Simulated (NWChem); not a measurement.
|  | SMILES | formula | geometry optimised at |
|---|---|---|---|
| A | [F][Al]([F])[I] | AlIF2 | PBE0/def2-SVP |
| B | CO[Se]C | C2H6OSe | PBE0/def2-SVP |
| C | [CH3][Be][O]C | C2H6BeO | PBE0/def2-SVP |
| D | [Te](OC)C | C2H6OTe | PBE0/def2-SVP |

Question: Rank by vertical ionisation energy (ΔSCF), lowest first, as NWChem gives it at PBE/def2-SVP; def2 core potentials past Kr. Flexible species stand in one conformer each, which need not be the lowest.

Answer: D (7.91 eV), B (8.36 eV), C (9.94 eV), A (10.60 eV)
